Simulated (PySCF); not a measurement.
## W(CtBu)(NH2)3: computed shieldings and shifts

W(CtBu)(NH2)3, C5H15N3W.

Geometry:
```csv
atom,x (Å),y (Å),z (Å)
W1,-0.008,0.010,-1.926
C2,-0.014,0.003,-0.180
C3,-0.008,-0.004,1.308
C4,0.927,1.103,1.813
C5,-1.433,0.246,1.820
C6,0.488,-1.370,1.801
H7,1.953,0.947,1.444
H8,0.955,1.114,2.915
H9,0.590,2.090,1.463
H10,-1.455,0.244,2.922
H11,-2.121,-0.533,1.458
H12,-1.810,1.219,1.468
H13,1.504,-1.575,1.431
H14,-0.170,-2.177,1.446
H15,0.509,-1.400,2.903
N16,1.910,-0.103,-2.341
H17,2.692,-0.159,-1.700
H18,2.251,-0.134,-3.301
N19,-0.867,1.727,-2.350
H20,-1.228,2.426,-1.712
H21,-1.010,2.034,-3.311
N22,-1.059,-1.593,-2.360
H23,-1.500,-2.250,-1.727
H24,-1.252,-1.866,-3.323
```

GIAO calculations in PySCF 2.14.0 with density-fitted response routines on the PBE0-D3(BJ)/def2-SVP structure: isolated species, scalar relativity only through the core potential, equivalent atoms averaged; basis pcSseg-1 (def2-TZVP on W).

**Question.** Give the isotropic shieldings (ppm) with PBE0, wB97X-D.

**Answer.** 
| atoms | environment | PBE0 | wB97X-D |
| --- | --- | --- | --- |
| N16/N19/N22 | nitrogen bonded to W, 2 H | 150.3 | 156.4 |
| C2 | carbon bonded to C, W | -108.9 | -119.7 |
| C3 | carbon bonded to 4 C | 135.6 | 136.6 |
| C4/C5/C6 | carbon bonded to C, 3 H | 152.2 | 152.1 |
| H17/H18/H20/H21/H23/H24 | hydrogen on a nitrogen bonded to W | 27.06 | 27.27 |
| H7/H8/H9/H10/H11/H12/H13/H14/H15 | hydrogen on a carbon bonded to C | 30.03 | 30.17 |
| HOMO–LUMO gap (eV) | – | 6.06 | 9.47 |

**Question.** And the chemical shifts, against references computed in the same way?

**Answer.** 
```tsv
atoms	nucleus, reference	PBE0	wB97X-D
N16/N19/N22	¹⁵N, NH3	115.4	107.6
C2	¹³C, TMS	293.3	304.3
C3	¹³C, TMS	48.8	47.9
C4/C5/C6	¹³C, TMS	32.2	32.5
H17/H18/H20/H21/H23/H24	¹H, TMS	4.20	4.11
H7/H8/H9/H10/H11/H12/H13/H14/H15	¹H, TMS	1.24	1.21
```

**Question.** Which part of the shielding of N16/N19/N22 depends on the functional?

**Answer.** Diamagnetic: PBE0 316, wB97X-D 316 ppm; paramagnetic: PBE0 -165, wB97X-D -160 ppm. The diamagnetic part, set mainly by inner electrons, hardly moves; the paramagnetic part goes with low-lying magnetically allowed excitations and carries the spread.

W is described by an effective core potential, so it has no shielding of its own here; spin–orbit effects on the atoms bonded to it, which can be large, are absent, and the values of these neighbours are rough. Experimental scales use liquid or dissolved standards, which lie at an offset from isolated NH3 (liquid NH3: subtract about 20 ppm).

Wall-clock times with 24 atoms in the input: PBE0/pcSseg-1 W:def2-TZVP NMR shielding, 3.8 min; wB97X-D/pcSseg-1 W:def2-TZVP NMR shielding, 4 min. They ran on one thread of Intel Xeon at 2.5 GHz. The times give a sense of scale, and aren't a controlled comparison. The hosts were shared, so the times are rough.
